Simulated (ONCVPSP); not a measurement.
**Transferability test, ONCV potential for radium (Ra)**

radium, optimised norm-conserving Vanderbilt (ONCV), made with ONCVPSP 4.0.1 (Wu-Cohen, scalar-relativistic). Core [Xe] 4f14 5d10, reference 6s2 6p6 7s2. Waves: 6s+7s: rc 2.55 bohr, ncon 4, nbas 9, qcut 5 1/bohr, 2 projectors; 6p: rc 2.95 bohr, ncon 4, nbas 7, qcut 3.9 1/bohr, 2 projectors, debl 3.1 Ha; d scattering state at 0.11 Ha: rc 2.45 bohr, ncon 5, nbas 8, qcut 4.4 1/bohr, 2 projectors, debl 3.7 Ha. Local part: polynomial inside 2.00 bohr (lpopt 5, dvloc0 0 Ha). Core correction: none.

In the d channel the program set the typed energies aside and used 0.050, 3.750 Ha.

Energies are relative to the spin-unpolarised reference configuration 6s2 6p6 7s2; without spin polarisation the order of configurations can differ from experiment.

Question: Give the all-electron excitation energy and the error of the potential for: 6s2 6p6 7s1; 6s2 6p6 7s0; 6s2 6p6 7s1.5; 6s2 6p5 7s2.

Answer:

```json
{"valence configuration": "6s2 6p6 7s1", "charge": "+1", "ΔE all-electron (eV)": "5.449", "error AE − PS (meV)": "-1.1"}
{"valence configuration": "6s2 6p6 7s0", "charge": "+2", "ΔE all-electron (eV)": "15.469", "error AE − PS (meV)": "-2.9"}
{"valence configuration": "6s2 6p6 7s1.5", "charge": "+0.5", "ΔE all-electron (eV)": "2.180", "error AE − PS (meV)": "-0.4"}
{"valence configuration": "6s2 6p5 7s2", "charge": "+1", "ΔE all-electron (eV)": "20.826", "error AE − PS (meV)": "-39"}
```

Levels in the configuration 6s2 6p6 7s1:

```
level  all-electron (eV)  pseudo (eV)
   6s            -40.718      -40.718
   6p            -22.239      -22.238
   7s             -7.651       -7.651
```

Note: no bound ghost flagged; GHOST(+) flagged for s at 63.8 eV, p at 112.7 eV.

The ONCVPSP run behind this needed 4.5 s on one thread (processor not recorded).
